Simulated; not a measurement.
Isolated molecules relaxed with PBE0-D4/def2-TZVP; ΔE leaves out vibrations. CCSD(T)/CBS is the MP2 limit (def2-TZVPP, def2-QZVPP) plus CCSD(T) − MP2 in def2-TZVPP, frozen cores. This one scheme is used for every species. Functionals use def2-TZVPP. HSE06 is defined as in plane-wave codes. def2 core potentials past Kr. For I outer-core shells are correlated without core-valence functions, which leaves a few kJ/mol of doubt a bond. One conformer a species, not always the lowest.

Reaction (substitution at a C–C bond): `O=CCC1CO1` + HI → `IC1CO1` + `CC=O`

```json
{"level": "r2SCAN0-D4", "ΔE (kJ/mol)": "18.4"}
{"level": "HSE06-D4", "ΔE (kJ/mol)": "15.1"}
```

Q: What does CCSD(T)/CBS give? (An estimate is asked.)

A: Computed: +14.2 kJ/mol. The listed levels differ from it by 4.2, 0.9 kJ/mol.

Largest T1 diagnostic among the species: 0.014.

From BLYP to BHLYP (50 % exact exchange), in def2-TZVPP and without D4, ΔE moves by +18.8 kJ/mol. Leaving LDA and LC-ωPBE aside and taking each functional with its dispersion term where it has one, the values, not all of them listed here, spread over 17.1 kJ/mol, from BLYP-D4 to CAM-B3LYP-D4. LDA lies +13.3 kJ/mol from PBE without D4. At CCSD(T), def2-SVP lies +22.8 kJ/mol from the extrapolated value and def2-TZVPP +5.1 kJ/mol.

CCSD(T)/CBS has its own doubt, a few kJ/mol and more with outer-core shells, so smaller differences from it don't rank the levels.

Wall-clock times of runs on species here (2 to 12 atoms): BLYP-D4/def2-TZVPP single point (4 runs), 0.3 to 2.5 s each; B3LYP-D4/def2-TZVPP single point (4 runs), 0.4 to 5 s each; CCSD(T)/def2-SVP single point (4 runs), 0.35 to 6 s each; CCSD(T)/def2-TZVPP single point (4 runs), 0.8 s to 2.2 min each. They ran on 2 to 4 threads of Arm Neoverse V1 or Intel Xeon Platinum 8488C (where recorded). Some hosts were shared, and the program was a development build.
